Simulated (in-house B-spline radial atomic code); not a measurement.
Ionisation energies along the 67-electron series, configuration [Kr] 4d10 4f14 5s2 5p5, as differences of self-consistent energies. NIST's values go from ground level to ground level; the uncertainty of those that are theory runs from under 0.1 % in few-electron ions to several per cent in heavy many-electron ones. Computed with a B-spline radial code for spherical atoms: non-relativistic Hartree-Fock, average of the configuration, point nuclei.

For ions that NIST doesn't list, the configuration is carried over from the isoelectronic series.

This level leaves out relativity, spin-orbit splitting included, which matters for heavy ions.

```tsv
ion	configuration after	ionisation energy (eV)	IE/(q+1)² (eV)	-ε less Coulomb ΔSCF (eV)
Bh40+	[Kr] 4d10 4f14 5s2 5p4	1524.1	0.90665	0.51108
Hs41+	[Kr] 4d10 4f14 5s2 5p4	1585.3	0.89867	0.51143
Mt42+	[Kr] 4d10 4f14 5s2 5p4	1647.6	0.89105	0.51181
Ds43+	[Kr] 4d10 4f14 5s2 5p4	?	?	?
Rg44+	[Kr] 4d10 4f14 5s2 5p4	1775.4	0.87676	0.51263
Cn45+	[Kr] 4d10 4f14 5s2 5p4	1841.1	0.87006	0.51306
Fl47+	[Kr] 4d10 4f14 5s2 5p4	1975.6	0.85746	0.51397
Mc48+	[Kr] 4d10 4f14 5s2 5p4	?	?	?
Lv49+	[Kr] 4d10 4f14 5s2 5p4	2114.5	0.8458	0.51492
Ts50+	[Kr] 4d10 4f14 5s2 5p4	?	?	?
Og51+	[Kr] 4d10 4f14 5s2 5p4	2257.8	0.835	0.51589
```

Fill in the row of Ds43+.

ionisation energy (eV): 1710.9; IE/(q+1)² (eV): 0.88375; -ε less Coulomb ΔSCF (eV): 0.51221.

Fill in the row of Mc48+.

ionisation energy (eV): 2044.5; IE/(q+1)² (eV): 0.85152; -ε less Coulomb ΔSCF (eV): 0.51444.

Fill in the row of Ts50+.

ionisation energy (eV): 2185.6; IE/(q+1)² (eV): 0.8403; -ε less Coulomb ΔSCF (eV): 0.5154.

Timing: 22 timed runs behind this took 0.06 to 0.22 s of wall time each (median 0.1 s), on one thread (processor not recorded).
